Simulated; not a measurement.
A set of 12 reactions (substitution), with CCSD(T)/CBS values in kJ/mol:

| reaction | ΔE |
| --- | --- |
| `CC#CCF` + `B[SeH]` → `B[Se]CF` + `C#CC` | 15.2 |
| `C=C[Si](N)(N)Cl` + `BS` → `BSC=C` + `N[SiH](N)Cl` | 40.2 |
| `[F][Zn][CH2]S` + `O=CO` → `O=COCS` + `[F][ZnH]` | 61.1 |
| `C=C(N)N` + H₂Te → `C=C(N)[TeH]` + NH₃ | -4.8 |
| `C[CH](N)[GaH2]` + NH₃ → `CC(N)N` + `[GaH3]` | 26.9 |
| `S[SiH2][SiH2]CCl` + H–F → `FCCl` + `[SiH3][SiH2]S` | 77.3 |
| `N=C(O)Br` + NH₃ → `N=C(N)O` + HBr | -53.9 |
| `C=C(N)O` + HI → `C=C(N)I` + H₂O | -7.3 |
| `C[Si](N)(O)Cl` + `CO[Si](F)(F)S` → `CO[Si](F)(F)SC` + `N[SiH](O)Cl` | 63.8 |
| `C[CH]1[CH2][GaH]1` + `SB(Cl)Cl` → `CSB(Cl)Cl` + `[CH2]1[CH2][GaH]1` | 2.3 |
| `[SiH3][SiH2]BC=S` + CH₃SH → `CSC=S` + `B[SiH2][SiH3]` | 40.4 |
| `C=C[SiH2][AlH2]` + `CN[SiH2]Cl` → `C=CN(C)[SiH2]Cl` + `[AlH2][SiH3]` | 20.8 |

Gas-phase electronic energies from the program, PBE0-D4/def2-TZVP geometries. CCSD(T)/CBS adds triple-zeta CCSD(T) − MP2 to the extrapolated MP2 energy (def2 sets, frozen cores). This one scheme is used for every species. Functionals use def2-TZVPP. B3LYP here is the variant with VWN-RPA as its local correlation; programs differ in this. def2 core potentials past Kr. For Br, Ga, I, Se, Te outer-core shells are correlated without core-valence functions, which leaves a few kJ/mol of doubt a bond. Scalar relativity is left out up to krypton. One conformer a species, not always the lowest. Close contacts that the SMILES don't draw, and that count in the energies: Ga···N 2.54 Å in `C[CH](N)[GaH2]`; S···B 2.18 Å in `[SiH3][SiH2]BC=S`.

(1) Give the mean, mean absolute and largest difference (level minus CCSD(T)/CBS, kJ/mol) for: PBE-D4, PBE0-D4, B3LYP-D4, ωB97X-V, ωB97M-V, B2PLYP, PBE, B3LYP, MP2/def2-TZVPP, SCS-MP2/def2-TZVPP, CCSD(T)/def2-TZVPP, SCS-MP2/def2-QZVPP, HF/CBS(def2), CCSD/CBS(def2). (Best estimate.)

The largest T1 diagnostic in the set is 0.020, for `[SiH3][SiH2]BC=S` (customary mark 0.02).

CCSD(T)/CBS is a level of theory with its own doubt, and the functionals carry their triple-zeta basis error, so these figures describe this set and don't rank the functionals.

Results:

(1) The program gave:
```
             level  mean  mean absolute  largest
            PBE-D4  -0.7            5.9    -13.8
           PBE0-D4  -0.1            6.7     16.8
          B3LYP-D4  -2.1            6.8    -15.7
           ωB97X-V  -2.2            9.4     22.0
           ωB97M-V  -0.2            7.1     19.0
            B2PLYP  -1.7            6.4    -16.0
               PBE  -0.8            6.7    -20.4
             B3LYP  -2.3            9.9    -26.2
    MP2/def2-TZVPP  -0.1            2.4     -5.3
SCS-MP2/def2-TZVPP  -2.0            3.4    -10.0
CCSD(T)/def2-TZVPP  -0.2            3.9      8.9
SCS-MP2/def2-QZVPP  -1.9            2.5     -6.8
      HF/CBS(def2)  -4.8           19.7    -43.3
    CCSD/CBS(def2)   0.1            2.8      5.3
```

Wall-clock times of runs on species here (2 to 14 atoms): PBE-D4/def2-TZVPP single point (46 runs), 0.2 to 6.5 s each on 2 to 4 threads, plus one NVIDIA H100 GPU for 2 of the runs; B3LYP-D4/def2-TZVPP single point (46 runs), 0.25 to 14 s each on 2 to 4 threads, plus one NVIDIA H100 GPU for 2 of the runs; B97M-V/def2-TZVPP single point (40 runs), 0.45 to 17 s each on 2 to 4 threads; CCSD(T)/def2-QZVPP single point (13 runs), 0.75 s to 8 min each on 2 to 4 threads, plus one NVIDIA H100 GPU for one of the runs; MP2/def2-QZVPP single point (30 runs), 5.5 to 76 s each on 2 to 4 threads, plus one NVIDIA H100 GPU for 4 of the runs; PBE0-D4/def2-TZVP vibrational analysis (40 runs), 0.8 s to 4.9 min each on 2 to 4 threads, plus one NVIDIA H100 GPU for 2 of the runs. They ran on various AMD EPYC, Arm Neoverse and Intel Xeon processors (where recorded). Some hosts and some GPUs were shared, so the times are rough. The program was a development build.
